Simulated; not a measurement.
Values are calculated unless marked as measured or tabulated.
All-electron atom: As14+ in [Ne] 3s2 3p5 3d1 4d1 (not the ground configuration). Code: a radial shooting solver on a logarithmic mesh with Libxc functionals. Model: Dirac Kohn-Sham, exchange-only LDA, spin-unpolarised, spherical densities, finite nucleus; open shells fill j = l - 1/2 first; Fermi nuclear charge, rms radius 4.0968 fm.

X-ray form factor f0, the Fourier transform of the density (f0(0) = 19):

sin(theta)/lambda (1/angstrom)  f0 (electrons)
0.05                                    18.920
0.1                                     18.685
0.15                                    18.311
0.2                                     17.819
0.25                                    17.238
0.3                                     16.593
0.4                                     15.210
0.5                                     13.817
0.6                                     12.495
0.8                                     10.197
1                                        8.447
1.25                                     6.984
1.5                                      6.051
2                                        4.719

Timing: the calculation behind this needed 0.07 s on one thread (processor not recorded).
